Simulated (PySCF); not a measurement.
Molecule: SMILES FC(F)(Cl)Br, CBrClF2.

Molfile (atoms numbered from 1):
```
CBrClF2
     RDKit          3D

  5  4  0  0  0  0  0  0  0  0999 V2000
    0.3547    0.7969   -1.0789 F   0  0  0  0  0  0  0  0  0  0  0  0
   -0.0282   -0.0136   -0.1080 C   0  0  0  0  0  0  0  0  0  0  0  0
   -0.3698   -1.1727   -0.6428 F   0  0  0  0  0  0  0  0  0  0  0  0
   -1.4147    0.6822    0.7247 Cl  0  0  0  0  0  0  0  0  0  0  0  0
    1.4580   -0.2928    1.1050 Br  0  0  0  0  0  0  0  0  0  0  0  0
  1  2  1  0
  2  3  1  0
  2  4  1  0
  2  5  1  0
M  END
```

Geometry PBE0-D3(BJ)/def2-SVP throughout; GIAO in PySCF, gas phase, one conformer, non-relativistic; equivalent atoms averaged; functional PBE0.

**Question.** How do the absolute shieldings σ depend on the basis set? (ppm; last column core-seconds on shared hosts with different chips, so compare them loosely)

**Answer.** 
```
  basis set  functions  F1/F3     C2    Cl4     Br5  core-s
     STO-3G         42  328.7  121.6  880.0  2437.7     1.4
   pcSseg-0         65  172.2   28.1  498.0  1431.4     4.9
      6-31G         67  177.7   53.0  476.9  1527.2     3.1
    cc-pVDZ         87  198.7   50.1  535.4  1633.3     3.9
     6-31G*         92  196.6   54.0  503.3  1602.9     4.1
   def2-SVP         92  209.4   47.6  555.1  1595.2     3.5
   pcSseg-1        116  176.2   38.2  460.8  1439.6       8
aug-cc-pVDZ        132  194.0   51.8  506.3  1584.4      12
    cc-pVTZ        167  180.4   39.9  503.5  1579.4      17
  def2-TZVP        178  177.4   37.8  445.6  1533.4     8.7
   pcSseg-2        214  174.7   32.1  461.9  1471.9      20
```

**Question.** Which nucleus moves most, in ppm?

**Answer.** Br5 (bromine bonded to C): from 1431.4 ppm with pcSseg-0 to 2437.7 ppm with STO-3G. The smallest spread is 93.4 ppm, at C2.

**Question.** Taking the largest basis, pcSseg-2 (214 functions), as the yardstick, rank the others by their worst heavy-atom deviation.

**Answer.** pcSseg-1 32.3 ppm (116 functions), pcSseg-0 40.5 ppm (65 functions), 6-31G 55.2 ppm (67 functions), def2-TZVP 61.5 ppm (178 functions), cc-pVTZ 107.5 ppm (167 functions), aug-cc-pVDZ 112.5 ppm (132 functions), def2-SVP 123.3 ppm (92 functions), 6-31G* 131.0 ppm (92 functions), cc-pVDZ 161.3 ppm (87 functions), STO-3G 965.8 ppm (42 functions).

Relativistic effects, spin–orbit coupling among them, are left out; they matter for Br and for the light atoms bonded to it.

A small basis that lands close on one nucleus may do so by chance; judge by the trend and by all nuclei.

Hardware used for the timed runs behind this: one thread of various AMD EPYC and Arm Neoverse processors (where recorded). Some machines were shared with other jobs.
